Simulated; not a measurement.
One change: `NC#C[O][GeH3]` becomes `NC#CF`.

PBE0-D4/def2-TZVP geometries, multiplicity 1. Each molecule was computed in one conformer, which needn't be the lowest.

Scalar relativity is left out up to krypton.

| property | `NC#C[O][GeH3]` |
| --- | --- |
| HOMO–LUMO gap (PBE0/def2-TZVPP) / eV | 5.55 |
| HOMO energy (PBE/def2-TZVPP) / eV | -4.55 |
| LUMO energy (PBE0/def2-TZVPP) / eV | -0.20 |
| HOMO energy (B3LYP/def2-TZVPP) / eV | -5.55 |
| LUMO energy (PBE/def2-TZVPP) / eV | -1.09 |
| LUMO energy (ωB97M-V/def2-TZVPP) / eV | 1.62 |

Question: Give the same properties after the change, and the shifts. (Best estimate.)

Answer: The calculation gave: 
```json
{"property": "HOMO–LUMO gap (PBE0/def2-TZVPP) / eV", "`NC#CF`": "7.27", "shift": "1.72"}
{"property": "HOMO energy (PBE/def2-TZVPP) / eV", "`NC#CF`": "-5.15", "shift": "-0.60"}
{"property": "LUMO energy (PBE0/def2-TZVPP) / eV", "`NC#CF`": "0.78", "shift": "0.98"}
{"property": "HOMO energy (B3LYP/def2-TZVPP) / eV", "`NC#CF`": "-6.27", "shift": "-0.72"}
{"property": "LUMO energy (PBE/def2-TZVPP) / eV", "`NC#CF`": "-0.04", "shift": "1.05"}
{"property": "LUMO energy (ωB97M-V/def2-TZVPP) / eV", "`NC#CF`": "2.17", "shift": "0.55"}
```

With PBE0 the HOMO falls by 0.73 eV and the LUMO rises by 0.98 eV, so the gap widens by about 1.71 eV. PBE moves the HOMO by -0.60 eV and ωB97M-V by -0.78 eV.

B3LYP here is the variant with VWN-RPA as its local correlation; programs differ in this.

Positive LUMOs are unbound, so they and the gaps depend on the basis.

Wall times of runs on species here (6 to 10 atoms): PBE0-D4/def2-TZVPP single point (2 runs), 1.1 to 2.4 s each on 2 to 4 threads; B97M-V/def2-TZVPP single point, 2 s on 2 threads; PBE0-D4/def2-TZVP relaxation (2 runs), 14 to 20 s each on 2 to 4 threads; PBE0-D4/def2-TZVP vibrational analysis, 45 s on 2 threads. They ran on Arm Neoverse V2 or Intel Xeon 6975P-C. The hosts were shared, so the times are rough. The program was a development build.
